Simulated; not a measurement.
Values are calculated unless marked as measured or tabulated.
Problem. Code: a radial shooting solver on a logarithmic mesh with Libxc functionals. Model: scalar-relativistic Kohn-Sham, exchange-only LDA, spin-polarised, spherical densities, finite nucleus; open shells are filled with parallel spins first (spin-orbit coupling, left out, can overturn this in heavy ions); Fermi nuclear charge, rms radius of each element as measured or else 0.836 A^(1/3) + 0.57 fm. Response by self-consistent Sternheimer equations with the Hartree and adiabatic exchange-only LDA kernel, the relativistic mass of each level held fixed and spin-orbit coupling left out. For heavy and open-shell atoms this level of theory can miss by tens of per cent. Estimate the static dipole polarisabilities of Ru ([Kr] 4d7 5s1) and Cm ([Rn] 5f7 6d1 7s2) and the C6 coefficients of the three pairs.

Solution. alpha = 61.60 and 144.9 bohr^3; C6 = 590.3 (Ru-Ru), 1130 (Ru-Cm), 2214 (Cm-Cm) hartree bohr^6.

Timing: of two timed runs behind this, the shorter took 2.2 s of wall time and the longer 4.4 s, on one thread (processor not recorded).
